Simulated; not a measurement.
Gas-phase reaction in SMILES: I atom → [I-] (an electron is taken up)

Wanted: adiabatic electron affinity (0 K, with zero-point energies), in eV. Positive where the reaction releases energy. Terms: spin-orbit terms left out; UHF or UKS for open shells; LANL2DZ with its own core potentials from Na on; def2 sets with scalar-relativistic core potentials past Kr. Anions need diffuse functions, which STO-3G, LANL2DZ, def2-SVP, cc-pVDZ and Pople sets without + lack.

```json
[
 {"species": "I atom", "coefficient": "+1", "E at B3LYP/LANL2DZ, Eh": "-11.36262", "E at B3LYP/def2-TZVPD, Eh": "-297.77848"},
 {"species": "[I-]", "coefficient": "-1", "E at B3LYP/LANL2DZ, Eh": "-11.47211", "E at B3LYP/def2-TZVPD, Eh": "-297.90019"}
]
```

 1 Eh = 27.2114 eV.

**Question.** Compute it at each level from the table.

**Answer.** 
- B3LYP/LANL2DZ: the sum of coefficient times E is 0.10949 Eh, or 2.979 eV. Result: 2.98 eV.
- B3LYP/def2-TZVPD: the sum of coefficient times E is 0.12171 Eh, or 3.312 eV. Result: 3.31 eV.

The program is a code for electronic structure.
